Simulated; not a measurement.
Cm I, 96 electrons, occupied as [Rn] 5f7 6d1 7s2. Method: scalar-relativistic Kohn-Sham, PBEsol, spin-polarised, spherical densities, finite nucleus; open shells are filled with parallel spins first (spin-orbit coupling, left out, can overturn this in heavy ions); Fermi nuclear charge, rms radius 5.8153 fm; computed with a radial shooting solver on a logarithmic mesh with Libxc functionals.

Normalised radial functions P(r) = r R(r), r in bohr:

r	6p up	7s down	6d down
0.002621	0.0119	0.0368	0.0001
0.003609	0.0194	0.0403	0.0002
0.004971	0.0312	0.0411	0.0005
0.006845	0.0491	0.0374	0.0010
0.009427	0.0749	0.0266	0.0024
0.01309	0.1094	0.0066	0.0053
0.01802	0.1462	-0.0208	0.0112
0.02482	0.1717	-0.0485	0.0225
0.03418	0.1591	-0.0611	0.0419
0.04707	0.0779	-0.0395	0.0696
0.06481	-0.0736	0.0199	0.0974
0.08998	-0.2193	0.0797	0.1019
0.1239	-0.1933	0.0631	0.0509
0.1706	0.0683	-0.0452	-0.0559
0.235	0.3216	-0.1182	-0.1426
0.3236	0.1703	-0.0135	-0.0940
0.4457	-0.3126	0.1530	0.0912
0.6137	-0.4595	0.0963	0.2255
0.852	0.0958	-0.1673	0.1169
1.173	0.7559	-0.2524	-0.1729
1.616	0.8975	-0.0027	-0.4370
2.225	0.5814	0.3622	-0.5463
3.064	0.2289	0.5615	-0.5137
4.22	0.0531	0.5117	-0.4051
5.858	0.0059	0.2968	-0.2560
8.067	0.0003	0.1103	-0.1285
11.11	0.0000	0.0239	-0.0477

6p up: eigenvalue -27.021 eV, 4 radial nodes at r = 0.0562, 0.159, 0.365, 0.817 bohr, <r> = 1.67 bohr, 90 % of the charge inside 2.42 bohr. 7s down: eigenvalue -4.016 eV, 6 radial nodes at r = 0.0142, 0.0591, 0.152, 0.331, 0.697, 1.62 bohr, <r> = 3.96 bohr, 90 % of the charge inside 5.85 bohr. 6d down (empty): eigenvalue -1.237 eV, 3 radial nodes at r = 0.146, 0.386, 0.981 bohr, <r> = 3.57 bohr, 90 % of the charge inside 5.93 bohr.

Run time: the calculation behind this took 0.38 s on one thread (processor not recorded).
